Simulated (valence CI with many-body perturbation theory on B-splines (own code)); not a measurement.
Lv111+: calculated level list

Calculated by relativistic CI+MBPT: three valence electrons over a frozen Dirac-Fock core [He], radial functions for each j: 11 s, 11 p, 9 d, 7 f, 5 g, 2 h, 1 i, with the one-electron correlation potential Σ1, the two-electron term Σ2, the three-electron term Σ3, Breit, model QED; selected CI, second order for the rest (own B-spline code, finite nucleus).

No measured spectrum was set against this ion. As an estimate, large intervals hold to a few tenths of a per cent, small ones and those within an open d or f shell to about a per cent. The start configuration was taken from a lighter ion of the sequence.

Levels 46 to 90 of 99, with energies above the lowest level, (2s^2 2p1/2) J=1/2. "Leading %" is the weight of the configuration and term that name the level; weights of strongly mixed levels are sums over their largest components and can fall short. In the jj column 3d3/2^4 stands for four electrons in 3d with j = 3/2.

```csv
No.,Configuration,Term,J,E (eV),Leading %,g,Second component,Leading jj
46,2s2p4s,⁴P°,1/2,46306,83,2.284,17 % 2s2p4s ²P°,2s 2p1/2 4s (100 %)
47,2s2p4s,⁴P°,3/2,46338,56,1.444,44 % 2s2p4s ²P°,2s 2p1/2 4s (100 %)
48,2s2p4p,⁴D,1/2,46339,70,0.256,20 % 2s2p4p ²P,2s 2p1/2 4p1/2 (100 %)
49,2s2p4s,²P°,1/2,46360,94,0.601,6 % 2s2p4s ⁴P°,2s 2p1/2 4s (100 %)
50,2s2p4p,⁴D,3/2,46371,38,0.998,37 % 2s2p4p ²D,2s 2p1/2 4p1/2 (100 %)
51,2s2p4p,⁴P,1/2,46406,43,1.741,32 % 2s2p4p ²S,2s 2p1/2 4p1/2 (100 %)
52,2p²4s,⁴P,1/2,46811,43,1.969,32 % 2p²4s ²S,2p1/2^2 4s (97 %)
53,2p²4p,²P°,1/2,46839,48,0.631,36 % 2p²4p ⁴D°,2p1/2^2 4p1/2 (97 %)
54,2s²4p,²P°,3/2,47847,97,1.310,,2s^2 4p3/2 (97 %)
55,2s²4d,²D,3/2,47883,97,0.776,,2s^2 4d3/2 (97 %)
56,2s2p4p,⁴P,3/2,48053,31,1.368,26 % 2s2p4p ⁴D,2s 2p1/2 4p3/2 (100 %)
57,2s2p4d,⁴F°,3/2,48084,56,0.685,16 % 2s2p4d ²D°,2s 2p1/2 4d3/2 (100 %)
58,2s2p4p,²D,5/2,48087,44,1.259,39 % 2s2p4p ⁴D,2s 2p1/2 4p3/2 (100 %)
59,2s2p4p,²D,3/2,48089,40,1.218,27 % 2s2p4p ²P,2s 2p1/2 4p3/2 (100 %)
60,2s2p4p,²P,1/2,48090,45,1.396,22 % 2s2p4p ²S,2s 2p1/2 4p3/2 (100 %)
61,2s2p4d,²F°,5/2,48115,40,0.940,34 % 2s2p4d ⁴F°,2s 2p1/2 4d3/2 (100 %)
62,2s2p4d,²D°,3/2,48123,29,0.977,22 % 2s2p4d ²P°,2s 2p1/2 4d3/2 (100 %)
63,2s2p4d,⁴D°,1/2,48127,51,0.505,44 % 2s2p4d ²P°,2s 2p1/2 4d3/2 (100 %)
64,2s²4d,²D,5/2,48230,97,1.179,,2s^2 4d5/2 (97 %)
65,2s²4f,²F°,5/2,48243,97,0.835,,2s^2 4f5/2 (97 %)
66,2s²4f,²F°,7/2,48401,97,1.122,,2s^2 4f7/2 (97 %)
67,2s2p4d,⁴D°,5/2,48432,29,1.238,26 % 2s2p4d ⁴P°,2s 2p1/2 4d5/2 (100 %)
68,2s2p4f,⁴G,5/2,48442,42,0.843,19 % 2s2p4f ²D,2s 2p1/2 4f5/2 (100 %)
69,2s2p4d,²F°,7/2,48464,44,1.179,34 % 2s2p4d ⁴F°,2s 2p1/2 4d5/2 (100 %)
70,2s2p4d,²F°,5/2,48470,37,1.117,30 % 2s2p4d ²D°,2s 2p1/2 4d5/2 (100 %)
71,2s2p4d,²P°,3/2,48472,39,1.176,28 % 2s2p4d ²D°,2s 2p1/2 4d5/2 (99 %)
72,2s2p4f,²G,7/2,48476,42,0.934,31 % 2s2p4f ⁴G,2s 2p1/2 4f5/2 (100 %)
73,2s2p4f,⁴G,5/2,48478,32,0.866,31 % 2s2p4f ²F,2s 2p1/2 4f5/2 (100 %)
74,2s2p4f,⁴F,3/2,48480,45,0.696,44 % 2s2p4f ²D,2s 2p1/2 4f5/2 (100 %)
75,2p²4p,²P°,3/2,48553,37,1.309,18 % 2p²4p ⁴D°,2p1/2^2 4p3/2 (95 %)
76,2p²4d,²D,3/2,48579,44,0.776,30 % 2p²4d ⁴F,2p1/2^2 4d3/2 (97 %)
77,2s2p4f,⁴D,7/2,48600,26,1.133,26 % 2s2p4f ⁴F,2s 2p1/2 4f7/2 (100 %)
78,2s2p4f,²G,9/2,48633,44,1.135,31 % 2s2p4f ⁴G,2s 2p1/2 4f7/2 (100 %)
79,2s2p4f,²F,7/2,48635,31,1.114,29 % 2s2p4f ⁴D,2s 2p1/2 4f7/2 (100 %)
80,2s2p4f,²D,5/2,48637,42,1.105,26 % 2s2p4f ²F,2s 2p1/2 4f7/2 (100 %)
81,2p²4d,²D,5/2,48928,39,1.179,17 % 2p²4d ⁴D,2p1/2^2 4d5/2 (97 %)
82,2p²4f,²F°,5/2,48934,43,0.835,28 % 2p²4f ⁴G°,2p1/2^2 4f5/2 (97 %)
83,2s2p3s,⁴P°,5/2,48963,100,1.500,,2s 2p3/2 3s (100 %)
84,2s2p3s,²P°,3/2,49028,72,1.325,28 % 2s2p3s ⁴P°,2s 2p3/2 3s (100 %)
85,2p²4f,²F°,7/2,49092,39,1.122,16 % 2p²4f ²G°,2p1/2^2 4f7/2 (97 %)
86,2s2p3p,²D,5/2,49101,44,1.233,38 % 2s2p3p ⁴D,2s 2p3/2 3p1/2 (98 %)
87,2s2p3p,⁴P,3/2,49114,45,1.552,28 % 2s2p3p ⁴S,2s 2p3/2 3p1/2 (99 %)
88,2s2p3s,²P°,1/2,49162,89,0.799,11 % 2s2p3s ⁴P°,2s 2p3/2 3s (100 %)
89,2s2p3s,²P°,3/2,49188,83,1.324,16 % 2s2p3s ⁴P°,2s 2p3/2 3s (99 %)
90,2s2p3p,²P,1/2,49280,43,1.243,20 % 2s2p3p ²S,2s 2p3/2 3p1/2 (92 %)
```

Cost: the calculation behind this took 1.8 min of wall time on one thread of Arm Neoverse V1. The host was shared with other jobs.
